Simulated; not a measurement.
A structure relaxed at PBE-D4/def2-SVP, charge 0, sextet:

```csv
atom,x (Å),y (Å),z (Å)
Sm1,0.023,-0.004,0.002
O2,-0.750,-1.931,0.436
C3,-1.261,-3.187,0.713
H4,-0.780,-3.655,1.609
H5,-1.114,-3.904,-0.134
H6,-2.361,-3.166,0.920
O7,0.645,1.268,1.582
C8,1.042,2.105,2.610
H9,2.066,1.859,2.991
H10,0.356,2.051,3.494
H11,1.071,3.180,2.298
O12,0.144,0.659,-2.008
C13,0.214,1.084,-3.324
H14,0.049,0.248,-4.051
H15,1.209,1.529,-3.576
H16,-0.551,1.865,-3.562
```

Q: Give its formula.

A: C3H9O3Sm.

Q: Summarise the bond lengths by kind (pairs closer than 1.2 times the sum of covalent radii, bridged metal pairs left out).

A: 3 × O–Sm 2.12 Å; 3 × C–O 1.38 Å; 9 × C–H 1.12 Å. The metal has 3 neighbours: O 2.12 Å, O 2.12 Å, O 2.12 Å.

In the def2 sets Sm takes a core potential; there is no spin–orbit coupling. With an open 4f shell the SCF may have ended on a state above the lowest. The charge 0 sextet is spin-contaminated (final ⟨S²⟩ up to 8.92, 8.75 for a pure state).

Timing: the PBE-D4/def2-SVP relaxation behind this (16 atoms in its input) needed 6.1 min (wall time) on 4 threads of Intel Xeon at 2.5 GHz. Command: `dft run in.yaml --threads 4 --pin off --events-out ev --progress --plain --max-ram 6963MiB`. The host was shared, so the time is rough. The program was a development build.
